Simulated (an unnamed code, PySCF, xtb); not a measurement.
Gas-phase reaction 3 R1 + R2 → P1, each structure at its B3LYP-D3(BJ)/def2-TZVP stationary point, reached from a drawn start (curvature not checked).
P1, ClH7O3 (SMILES Cl.O.O.O) (charge 0, multiplicity 1, Z-matrix in Å and degrees):
```
O
H 1 0.9622
H 1 0.9852 2 106.52
O 3 1.7504 1 167.95 2 -117.51
H 4 0.9627 3 119.76 1 -121.17
H 4 0.9752 5 105.86 3 -118.77
H 1 1.6832 2 117.85 3 -116.86
O 7 0.9941 1 170.10 2 123.36
H 8 0.9633 7 107.01 1 111.72
H 8 1.5279 9 112.65 7 116.39
Cl 10 1.3710 7 147.33 8 179.51
```
R1: H2O (SMILES O), charge 0, multiplicity 1.
R2, HCl (SMILES Cl) (charge 0, multiplicity 1):
```json
[
 {"atom": "Cl", "x (Å)": "0.0000", "y (Å)": "0.0000", "z (Å)": "0.6410"},
 {"atom": "H", "x (Å)": "0.0000", "y (Å)": "0.0000", "z (Å)": "-0.6410"}
]
```

```csv
level,reaction energy (kcal/mol),minus CCSD(T)/aug-cc-pV(T+d)Z
GFN1-xTB,-20.19,4.29
GFN2-xTB,-26.06,-1.58
HF/aug-cc-pV(Q+d)Z,-10.81,13.67
SVWN5/def2-TZVPPD,-45.54,-21.06
PBE/def2-TZVPPD,-27.68,-3.20
PBE-D3(BJ)/def2-TZVPPD,-30.23,-5.75
PBE-D4/def2-TZVPPD,-30.01,-5.53
BLYP/def2-TZVPPD,-21.70,2.78
BLYP-D3(BJ)/def2-TZVPPD,-26.64,-2.16
revPBE/def2-TZVPPD,-19.13,5.35
revPBE-D3(BJ)/def2-TZVPPD,-25.02,-0.54
revPBE-D4/def2-TZVPPD,-25.47,-0.99
r2SCAN/def2-TZVPPD,-27.84,-3.36
r2SCAN-D3(BJ)/def2-TZVPPD,-28.70,-4.22
r2SCAN-D4/def2-TZVPPD,-28.55,-4.07
B97M-V/def2-TZVPPD,-24.35,0.13
B3LYP/def2-TZVPPD,-22.64,1.84
B3LYP-D3(BJ)/def2-TZVPPD,-26.68,-2.20
PBE0/def2-TZVPPD,-25.83,-1.35
PBE0-D3(BJ)/def2-TZVPPD,-28.09,-3.61
PBE0-D4/def2-TZVPPD,-27.87,-3.39
BHLYP/def2-TZVPPD,-22.39,2.09
BHLYP-D3(BJ)/def2-TZVPPD,-25.43,-0.95
M06-2X/def2-TZVPPD,-25.28,-0.80
CAM-B3LYP/def2-TZVPPD,-25.61,-1.13
CAM-B3LYP-D3(BJ)/def2-TZVPPD,-27.67,-3.19
CAM-B3LYP-D4/def2-TZVPPD,-27.69,-3.21
wB97X-V/def2-TZVPPD,-24.62,-0.15
wB97M-V/def2-TZVPPD,-24.40,0.08
B2PLYP-D3(BJ)/def2-TZVPPD,-25.26,-0.78
B2PLYP-D4/def2-TZVPPD,-25.06,-0.58
MP2/aug-cc-pV(D+d)Z,-25.92,-1.44
MP2/aug-cc-pV(T+d)Z,-25.75,-1.27
MP2/aug-cc-pV(Q+d)Z,-25.46,-0.99
SCS-MP2/aug-cc-pV(D+d)Z,-22.50,1.98
SCS-MP2/aug-cc-pV(T+d)Z,-22.10,2.38
SCS-MP2/aug-cc-pV(Q+d)Z,-21.77,2.71
CCSD/aug-cc-pV(D+d)Z,-22.35,2.13
CCSD(T)/aug-cc-pV(D+d)Z,-24.56,-0.08
CCSD(T)/aug-cc-pV(T+d)Z,-24.48,0.00
```

 The comparison column counts from a level with limits of its own.

P less R. No zero-point or thermal terms. One arrangement of each flexible species, with no search for the lowest. No counterpoise correction.

Cores are frozen in the correlated methods.

Run with the unnamed code (Gaussian orbitals); PySCF for M06-2X and the D3/D4 terms; xtb for the GFN methods. No computed number here is a measurement.

The unnamed code is a program for electronic structure.
